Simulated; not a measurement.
Problem. Species: Np4+. Configuration: [Rn] 5f3. Method: scalar-relativistic Kohn-Sham, PBE, spin-polarised, spherical densities, point nucleus; open shells are filled with parallel spins first (spin-orbit coupling, left out, can overturn this in heavy ions); computed with a radial shooting solver on a logarithmic mesh with Libxc functionals. Some entries of the table are withheld. Estimate them.

orbital,occ.,eigenvalue (hartree),<r^2> (bohr^2),<1/r> (bohr^-1)
1s down,1,-4383.068,0.0002532,125.5
1s up,1,-4383.068,0.0002532,125.5
2s up,1,-824.1181,0.003780,29.57
2s down,1,-824.1179,0.003780,29.57
2p up,3,-681.7411,0.003405,24.49
2p down,3,-681.7409,0.003405,24.49
3s up,1,-209.9447,0.02422,10.88
3s down,1,-209.9330,0.02422,10.88
3p up,3,-170.5537,0.02611,9.458
3p down,3,-170.5415,0.02611,9.458
3d up,5,-137.0940,0.02177,8.764
3d down,5,-137.0845,0.02176,8.764
4s up,1,-54.96619,0.1116,4.751
4s down,1,-54.95856,0.1116,4.750
4p up,3,-42.11174,0.1307,4.163
4p down,3,-42.10546,0.1307,4.163
4d up,5,-29.41800,0.1425,3.761
4d down,5,-29.41112,0.1425,3.761
4f up,7,-16.03804,0.1411,3.419
4f down,7,-16.02685,0.1410,3.419
5s up,1,-13.44075,0.4758,2.148
5s down,1,-13.40192,0.4744,2.152
5p up,3,-9.44959,0.6062,1.850
5p down,3,-9.39748,0.6040,1.854
5d up,5,-5.30346,0.8370,1.540
5d down,5,-5.23799,0.8340,1.545
6s up,1,-3.22555,2.200,0.9395
6s down,1,-3.15895,2.222,0.9338
6p up,3,-2.21048,3.177,0.7663
6p down,3,-2.15941,3.230,0.7583
5f up,3,(1),(2),1.030
5f down,0,(3),(4),1.023
6d up,0,-1.23106,(5),0.5542
6d down,0,-1.20245,(6),0.5451
7s up,0,-1.14497,9.826,0.4294
7s down,0,-1.12729,9.982,0.4259
7p up,0,-0.87285,14.07,0.3582

Solution. 
(1) 5f up eigenvalue (hartree): -1.55478
(2) 5f up <r^2> (bohr^2): 1.906
(3) 5f down eigenvalue (hartree): -1.48610
(4) 5f down <r^2> (bohr^2): 1.956
(5) 6d up <r^2> (bohr^2): 5.882
(6) 6d down <r^2> (bohr^2): 6.038

The run behind this needed 0.52 s on one thread (processor not recorded).
